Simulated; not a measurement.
Cost and difference from CCSD(T) for [BHF]+ (multiplicity 1, 68 basis functions): one start relaxed (with any descent from a saddle) and its vibrations computed at each level with the program in def2-TZVP; correlated levels with the program's default frozen cores. Costs are ratios of processor time on one shared machine, given to one figure, and levels within a factor of 2 count as equal; they include the program's searches for a lower electronic state, finite-difference vibrations and, for the cheapest levels, a share of start-up time. The cheapest run took about 7 core-seconds; the ratios of the correlated levels grow steeply with the size of the molecule.

End geometry at CCSD(T) (restricted):

```xyz
3

B      0.0129     0.0000    -0.0007
H      1.1902     0.0000    -0.0662
F     -1.2031     0.0000     0.0670
```
Charge +1, spin multiplicity 1.

| level | relative cost | geometry steps | largest bond-length difference (Å) | mean absolute wavenumber difference, modes matched by rank (cm⁻¹) |
|---|---|---|---|---|
| HF | 1 | 7 | 0.017 | 73 |
| r2SCAN | 2 | 9 | 0.002 | 5 |
| MP2 | 2 | 8 | 0.004 | 16 |
| CCSD(T) | 10 | 8 | zero by definition | zero by definition |

CCSD(T) costs about 10 times the cheapest level here. Below it, the mean wavenumber difference runs from 5 cm⁻¹ (r2SCAN) to 73 cm⁻¹ (HF).

CCSD(T) is a level with limits of its own, so these are differences from it and not errors.
